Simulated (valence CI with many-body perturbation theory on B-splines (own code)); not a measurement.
**Mc102+: calculated level list**

Level of theory: configuration interaction combined with many-body perturbation theory (CI+MBPT): three valence electrons over a frozen Dirac-Fock core [Ne], radial functions for each j: 11 s, 11 p, 10 d, 8 f, 5 g, 2 h, with the one-electron correlation potential Σ1, the two-electron term Σ2, the three-electron term Σ3, Breit, model QED; selected CI, second order for the rest, scaled by the run's own slope (own B-spline code, finite nucleus).

The last digits are not significant, and no measured levels were compared; by estimate large intervals hold to a few tenths of a per cent, small ones and those within an open d or f shell to about a per cent. The start configuration was taken from a lighter ion of the sequence.

Levels 1 to 45 of 167, with energies above the lowest level, (3s^2 3p1/2) J=1/2. "Leading %" is the weight of the configuration and term that name the level; weights of strongly mixed levels are sums over their largest components and can fall short, so below about 35 % the name and the second component can differ from the true leading terms, or belong to a minority configuration. In the jj column 3d3/2^4 stands for four electrons in 3d with j = 3/2. Lifetimes count E1, E2, E3, M1 and M2 decay at the calculated energies, and are blank where another channel may lead or the interval is too uncertain; long ones can be off by a factor of two.

```csv
No.,Configuration,Term,J,E (eV),Leading %,g,Leading jj,Lifetime
1,3s2 3p,2P°,1/2,0.0,100,0.608,3s^2 3p1/2 (100 %),
2,3s 3p2,4P,1/2,329.9,46,1.969,3s 3p1/2^2 (100 %),10.4 ps
3,3s2 3p,2P°,3/2,3534.5,99,1.297,3s^2 3p3/2 (99 %),2.70 ps
4,3s 3p2,4P,3/2,3803.1,85,1.563,3s 3p1/2 3p3/2 (98 %),399 fs
5,3s 3p2,2D,5/2,3836.1,66,1.292,3s 3p1/2 3p3/2 (100 %),13.2 ps
6,3s 3p2,2D,3/2,3863.8,37,0.967,3s 3p1/2 3p3/2 (72 %),21.4 fs
7,3s 3p2,2P,1/2,3889.6,67,1.299,3s 3p1/2 3p3/2 (100 %),3.63 fs
8,3s2 3d,2D,3/2,3956.6,70,0.820,3s^2 3d3/2 (70 %),2.57 fs
9,3s 3p 3d,4F°,3/2,4166.2,64,0.604,3s 3p1/2 3d3/2 (90 %),836 fs
10,3p3,2P°,3/2,4201.8,32,1.138,3p1/2^2 3p3/2 (65 %),36.8 fs
11,3s 3p 3d,2F°,5/2,4203.9,39,0.974,3s 3p1/2 3d3/2 (100 %),7.30 ps
12,3s 3p 3d,4D°,1/2,4260.3,51,0.413,3s 3p1/2 3d3/2 (100 %),4.62 fs
13,3s 3p 3d,2P°,3/2,4284.9,23,1.225,3s 3p1/2 3d3/2 (76 %),2.55 fs
14,3s2 3d,2D,5/2,4549.5,99,1.166,3s^2 3d5/2 (99 %),256 fs
15,3p2 3d,2D,3/2,4566.7,44,0.761,3p1/2^2 3d3/2 (99 %),1.83 ps
16,3s 3p 3d,4P°,5/2,4823.8,38,1.332,3s 3p1/2 3d5/2 (100 %),261 fs
17,3s 3p 3d,2F°,7/2,4852.5,42,1.200,3s 3p1/2 3d5/2 (100 %),289 fs
18,3s 3p 3d,2F°,5/2,4872.4,49,1.010,3s 3p1/2 3d5/2 (100 %),260 fs
19,3s 3p 3d,2P°,3/2,4876.3,40,1.112,3s 3p1/2 3d5/2 (99 %),143 fs
20,3p2 3d,2D,5/2,5217.7,38,1.167,3p1/2^2 3d5/2 (99 %),260 fs
21,3s 3p2,4P,5/2,7358.4,66,1.423,3s 3p3/2^2 (100 %),14.8 fs
22,3s 3p2,2S,1/2,7425.8,67,1.935,3s 3p3/2^2 (100 %),4.92 fs
23,3s 3p2,2P,3/2,7437.5,56,1.168,3s 3p3/2^2 (100 %),2.43 fs
24,3p3,2D°,5/2,7699.3,52,1.179,3p1/2 3p3/2^2 (52 %),10.7 fs
25,3p3,4S°,3/2,7716.6,43,1.413,3p1/2 3p3/2^2 (78 %),4.16 fs
26,3s 3p 3d,4P°,1/2,7742.3,56,1.720,3s 3p3/2 3d3/2 (69 %),5.11 fs
27,3s 3p 3d,4D°,3/2,7746.0,40,1.210,3s 3p3/2 3d3/2 (86 %),3.42 fs
28,3p3,2P°,1/2,7751.8,45,0.985,3s 3p3/2 3d3/2 (55 %),4.98 fs
29,3s 3p 3d,2F°,7/2,7756.4,49,1.169,3s 3p3/2 3d3/2 (100 %),6.28 fs
30,3p3,2D°,5/2,7762.1,30,1.108,3s 3p3/2 3d3/2 (70 %),3.09 fs
31,3s 3p 3d,2D°,3/2,7813.4,54,0.996,3s 3p3/2 3d3/2 (92 %),2.13 fs
32,3s 3p 3d,2F°,5/2,7829.4,50,0.987,3s 3p3/2 3d3/2 (82 %),1.76 fs
33,3s 3p 3d,2P°,1/2,7846.4,51,0.602,3s 3p3/2 3d3/2 (76 %),1.66 fs
34,3p2 3d,2F,5/2,8045.2,44,0.935,3p1/2 3p3/2 3d3/2 (89 %),9.67 fs
35,3p2 3d,4F,3/2,8061.6,41,0.848,3p1/2 3p3/2 3d3/2 (97 %),5.82 fs
36,3p2 3d,4D,1/2,8068.3,80,0.153,3p1/2 3p3/2 3d3/2 (100 %),4.81 fs
37,3p2 3d,2G,7/2,8075.5,58,0.975,3p1/2 3p3/2 3d3/2 (100 %),5.19 fs
38,3s 3d2,4F,3/2,8116.7,29,0.883,3p1/2 3p3/2 3d3/2 (55 %),3.25 fs
39,3p2 3d,2D,5/2,8119.7,26,1.075,3p1/2 3p3/2 3d3/2 (77 %),3.66 fs
40,3p2 3d,2P,1/2,8127.7,28,1.696,3p1/2 3p3/2 3d3/2 (76 %),4.58 fs
41,3s 3d2,4F,3/2,8160.8,40,0.781,3s 3d3/2^2 (53 %),2.16 fs
42,3s 3d2,4F,5/2,8188.0,24,1.033,3s 3d3/2^2 (66 %),1.81 fs
43,3s 3d2,4P,1/2,8220.8,36,1.950,3s 3d3/2^2 (76 %),1.89 fs
44,3s 3p 3d,4F°,9/2,8324.5,100,1.296,3s 3p3/2 3d5/2 (100 %),4.67 ps
45,3s 3p 3d,2D°,5/2,8363.3,44,1.322,3s 3p3/2 3d5/2 (100 %),25.2 fs
```

The ionisation energy to 3s2 1S_0 of the next ion comes out as 21144 eV. All 167 levels together are meant to be complete up to 13135.9 eV.

Run time: the calculation behind this took 44 s of wall time on one thread of AMD EPYC 9R45 (Zen 5). The host was shared, so the time is rough.
